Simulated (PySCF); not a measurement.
Ligand exchange on a metal centre used in film growth or etching (Hf Cl-OCH3). All species are isolated molecules in the gas phase. One relaxed conformer stands for each flexible species; it need not be the lowest.

These are TPSSh-D3(BJ)/def2-TZVP // BP86-D3(BJ)/def2-SVP (PySCF) values and carry that method's errors. 

```json
[
 {"species": "0 of 4 Cl replaced by OCH3", "charge on the central atom (Mulliken) (e)": "1.27", "LUMO (eV)": "-2.68", "HOMO (eV)": "-8.99", "coordination number": "4"},
 {"species": "1 of 4 Cl replaced by OCH3", "charge on the central atom (Mulliken) (e)": "1.35", "LUMO (eV)": "-1.84", "HOMO (eV)": "___", "coordination number": "4"},
 {"species": "3 of 4 Cl replaced by OCH3", "charge on the central atom (Mulliken) (e)": "1.46", "LUMO (eV)": "___", "HOMO (eV)": "___", "coordination number": "4"}
]
```

Problem. Fill in the missing entries.

Solution. 
- 1 of 4 Cl replaced by OCH3, HOMO (eV): -8.35
- 3 of 4 Cl replaced by OCH3, LUMO (eV): -0.20
- 3 of 4 Cl replaced by OCH3, HOMO (eV): -7.18
